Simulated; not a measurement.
Cartesian coordinates in Å:
```
C 0.7431 -1.2404 -0.8036
C 0.0882 -0.3172 -0.1078
C 0.3305 1.1478 -0.2570
As -1.2539 -0.9490 1.1667
H 0.5500 -2.3003 -0.6794
H 1.5037 -0.9620 -1.5293
H -0.5842 1.6651 -0.5614
H 0.6369 1.5914 0.6949
H 1.1068 1.3496 -1.0000
H -0.7979 -0.0491 2.3130
H -2.3232 0.0639 0.7639
```

Charge 0, multiplicity 1.

(1) List the CAM-B3LYP/def2-TZVPP orbital energies in eV. (An estimate is asked.)

Answers

(1) The calculation gave: Occupied: -11589.78, -1466.50, -1311.11, -1311.11, -1311.07, -279.35, -278.79, -278.78, -191.97, -139.18, -139.18, -139.04, -46.42, -46.41, -46.31, -46.30, -46.24, -24.07, -21.07, -19.43, -16.23, -14.36, -13.56, -13.44, -12.00, -11.47, -10.48, -8.93, -8.64. Lowest empty: 0.99, 1.45, 2.26, 2.27, 3.08, 3.41, 4.08, 4.27.
